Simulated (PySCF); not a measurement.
Isomers C₅H₈O₄:

A. `COC(=O)COC(C)=O`
B. SMILES C(C)OC(=O)C(=O)OC
C. SMILES O=C(O)C1COCOC1
D. `O=C(O)[C@@H]1CCOCO1`

Spectrum 1. ¹H NMR (400 MHz, computed): δ 6.58 (br s, 1H), 5.15 (m, 1H), 4.93 (m, 1H), 4.68 (m, 1H), 4.10 (m, 1H), 3.62 (m, 1H), 2.22 (m, 1H), 1.99 (m, 1H). ¹³C{¹H} NMR (computed): δ 178.5 (C), 94.9 (CH2), 76.0 (CH), 67.4 (CH2), 29.9 (CH2).

Spectrum 2. ¹H NMR (400 MHz, computed): δ 4.55 (s, 2H), 3.95 (s, 3H), 2.21 (s, 3H). ¹³C{¹H} NMR (computed): δ 177.3 (C), 176.1 (C), 65.9 (CH2), 54.2 (CH3), 22.9 (CH3).

Spectrum 3. ¹H NMR (400 MHz, computed): δ 4.56 (q, 2H), 4.04 (s, 3H), 1.34 (t, 3H). ¹³C{¹H} NMR (computed): δ 164.7 (C), 163.6 (C), 64.9 (CH2), 54.9 (CH3), 16.1 (CH3).

Spectrum 4. ¹H NMR (400 MHz, computed): δ 6.13 (br s, 1H), 5.24 (m, 1H), 4.82 (m, 1H), 4.36 (m, 2H), 3.86 (m, 2H), 3.11 (m, 1H). ¹³C{¹H} NMR (computed): δ 176.3 (C), 97.1 (CH2), 72.1 (CH2), 43.5 (CH).

Method: PBE0/pcSseg-1 with gauge-including orbitals, GFN2-xTB structure, in PySCF 2.14.0 with density-fitted response routines (no solvent, averaged over atoms made equivalent by symmetry, fast rotation or ring inversion, no relativistic terms, a single conformation).

Shifts are taken against calculated references (same method and geometry level): ¹H and ¹³C vs TMS. Where no couplings were computed, multiplicities follow the n + 1 count of equivalent neighbours, and m marks all less simple cases (inequivalent or close neighbours, rings, F or P nearby). Acid and N–H amide carbonyl carbons lie up to 10 ppm further downfield in solution (hydrogen bonding). Shifts are as computed. Against solution values, carbons near 30 ppm lie about +3 ppm off and those near 130 ppm about +5 ppm. Of 1211 compounds with measured shifts, 218 miss one by over three times the rms of a fit or turn the order of signals round; such compounds aren't used in these exercises. OH and NH positions are gas-phase values without hydrogen bonding to other molecules.

Match each spectrum to its structure.

Results:

1–D, 2–A, 3–B, 4–C.

- Spectrum 1 (D): 5 ¹³C signals; δC 178.5 is a carboxylic acid carbon; δC 94.9 is an sp3 carbon bearing two oxygens.
- Spectrum 2 (A): 5 ¹³C signals; δC 177.3 is an ester carbonyl carbon; δC 176.1 is an ester carbonyl carbon.
- Spectrum 3 (B): 5 ¹³C signals; δC 164.7 is an ester carbonyl carbon; δC 163.6 is an ester carbonyl carbon.
- Spectrum 4 (C): 4 ¹³C signals; δC 176.3 is a carboxylic acid carbon; δC 97.1 is an sp3 carbon bearing two oxygens.

Cost: 4 timed runs behind this (PBE0/pcSseg-1 NMR shielding; inputs of 17 atoms) took 26 s to 2.1 min of wall time each, on one thread of Intel Xeon at 2.5 GHz (where recorded). Some hosts were shared, so the times are rough.
